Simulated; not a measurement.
Program: an electronic-structure code.

The input (input.yaml):

```yaml
crystal:
  lattice:
    - [7.35453, 0.0, 0.0]
    - [0.0, 7.35453, 0.0]
    - [0.0, 0.0, 7.35453]
  atoms:
    - { symbol: H, position: [0.87550231, 0.30103413, 0.44855716] }
    - { symbol: H, position: [0.92909196, 0.22123662, 0.47904146] }
    - { symbol: H, position: [0.5810548, 0.47279771, 0.84333309] }
    - { symbol: H, position: [0.55559581, 0.40701694, 0.7704171] }
    - { symbol: H, position: [0.52666468, 0.70870898, 0.34645871] }
    - { symbol: H, position: [0.47608126, 0.67473201, 0.43023701] }
    - { symbol: B, position: [0.02587038, 0.92387246, 0.03824031] }
    - { symbol: F, position: [0.17684163, 0.98961559, -0.04369144] }
    - { symbol: F, position: [-0.04765155, 0.77422504, -0.04057427] }
    - { symbol: F, position: [-0.04040767, 0.99271953, 0.18208732] }
    - { symbol: B, position: [0.19312546, 0.50583934, 0.88650244] }
    - { symbol: F, position: [0.26712515, 0.57901023, 1.03088525] }
    - { symbol: F, position: [0.11316952, 0.34668132, 0.88833977] }
    - { symbol: F, position: [0.20817185, 0.60109576, 0.73566305] }
    - { symbol: B, position: [0.57811233, -0.01287603, 0.77552098] }
    - { symbol: F, position: [0.70901399, 0.08334881, 0.8542135] }
    - { symbol: F, position: [0.4803048, 0.0684832, 0.64284952] }
    - { symbol: F, position: [0.55200509, -0.18131688, 0.82830854] }
basis:
  ecutwfc: 500.0
kpoints:
  mp_grid: { grid: [1, 1, 1] }
hamiltonian:
  xc: r2scan
  dispersion: d3bj
scf:
  occupations: { method: fermi_dirac, width: 0.02 }
  lower_state_search: "off"
  max_iter: 63
md:
  timestep: 0.75
  n_steps: 25
  ensemble: nve
  temperature: 400.0
  initial_velocities: maxwell_boltzmann
  seed: 688956
  friction: 0.01
  masses: [{ species: H, mass: 2.014 }]
```

Command:

```bash
$ dft run input.yaml --threads 1 --pin off --max-ram 3072MiB --backend cpu --events-out ev --progress --plain --runs-dir out
```

Problem. What happens when this is run?

Solution. The program refused the input.

```
Error: invalid value for `md.friction`: only applies to ensemble: nvt_langevin or npt_langevin — drop it or switch ensemble
```

The r2SCAN-D3(BJ) dynamics run behind this (18 atoms in its input) lasted 0.02 s of wall time on one thread of Arm Neoverse V2. The host was shared, and the program was a development build.
